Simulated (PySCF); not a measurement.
Cl5Sb (SMILES [Cl][Sb]([Cl])([Cl])([Cl])[Cl]), singlet, geometry from GFN2-xTB (core potentials on Sb). Base run: DF-TPSS/def2-SVP run with PySCF.

The PySCF input:
```python
from pyscf import gto, scf, dft

mol = gto.Mole()
mol.atom = '''
    Sb   -0.000000    0.000000   -0.000000
    Cl    1.969498   -0.363960   -1.232708
    Cl    1.008436   -1.019389    1.912155
    Cl   -1.008436    1.019389   -1.912155
    Cl   -1.692244   -1.633030    0.021874
    Cl   -0.277254    1.996990    1.210834
'''
mol.basis = 'def2-svp'
mol.ecp = {'Sb': 'def2-svp'}
mol.charge = 0
mol.spin = 0
mol.verbose = 4
mol.build()

mf = dft.RKS(mol)
mf.xc = 'tpss'
mf = mf.density_fit(auxbasis='def2-universal-jkfit')
mf.kernel()
```

Each row names what was changed in the base input (with any setting that the change needs).

| change | ΔE vs base (eV) | <S^2> | SCF cycles | outcome |
|---|---|---|---|---|
| base | 0.00 | 0.000 | 10 | converged |
| charge = 0; multiplicity = 3 | - | - | 50 | not converged |
| charge = -1; multiplicity = 2; reference = restricted open-shell | -2.97 | 0.750 | 10 | converged |
| charge = -1; multiplicity = 2 | -2.98 | 0.751 | 11 | converged |
| charge = 1; multiplicity = 2; reference = restricted open-shell | - | - | 50 | not converged |
| charge = 0; multiplicity = 3; reference = restricted open-shell | - | - | 50 | not converged |
| reference = unrestricted | 0.00 | 0.000 | 11 | converged |
| charge = 1; multiplicity = 2 | - | - | 50 | not converged |
| charge = 1; multiplicity = 4 | - | - | 17 | not converged |

Open shells are given as the SCF converged; they aren't shown to be the lowest states, and a large step between rows can be another state.

All states are at the same geometry, so the differences are vertical. Another spin state of an ion may lie lower. Anions depend strongly on diffuse functions, and one that lies above the neutral species isn't bound at this level. A row whose <S^2> is well above S(S+1) is a mixture of spin states.
